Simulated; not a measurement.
Results of a calculation; reference values are marked as such.
Species: Pu54+. Configuration: [Kr] 4d4. Level of theory: Dirac Kohn-Sham, LB94 model potential, spin-unpolarised, spherical densities, finite nucleus; open shells fill j = l - 1/2 first; Fermi nuclear charge, rms radius 5.8948 fm (a radial shooting solver on a logarithmic mesh with Libxc functionals).

Normalised radial functions P(r) = r R(r) (large component), r in bohr:

r	3d3/2	4d5/2
0.001384	0.0007	0.0001
0.001759	0.0011	0.0002
0.002236	0.0019	0.0004
0.00282	0.0032	0.0008
0.003585	0.0055	0.0017
0.004557	0.0096	0.0033
0.005793	0.0168	0.0063
0.007364	0.0295	0.0122
0.009287	0.0509	0.0226
0.01181	0.0890	0.0421
0.01501	0.1539	0.0770
0.01908	0.2618	0.1371
0.02406	0.4277	0.2320
0.03059	0.6877	0.3834
0.03889	1.0585	0.6000
0.04943	1.5393	0.8744
0.06284	2.0823	1.1574
0.07925	2.5583	1.3347
0.1007	2.8353	1.2558
0.1281	2.7359	0.7537
0.1628	2.2207	-0.1810
0.2053	1.4767	-1.2347
0.261	0.7424	-1.9820
0.3318	0.2670	-1.9896
0.4218	0.0629	-1.3523
0.5363	0.0087	-0.6015
0.6763	0.0007	-0.1701
0.8597	0.0000	-0.0250

3d3/2: eigenvalue -6772.9 eV, 0 radial nodes, <r> = 0.129 bohr, 90 % of the charge inside 0.200 bohr. 4d5/2 (empty): eigenvalue -3222.2 eV, 1 radial node at r = 0.156 bohr, <r> = 0.302 bohr, 90 % of the charge inside 0.439 bohr.

Run time: the calculation behind this took 0.1 s of wall time on one thread (processor not recorded).
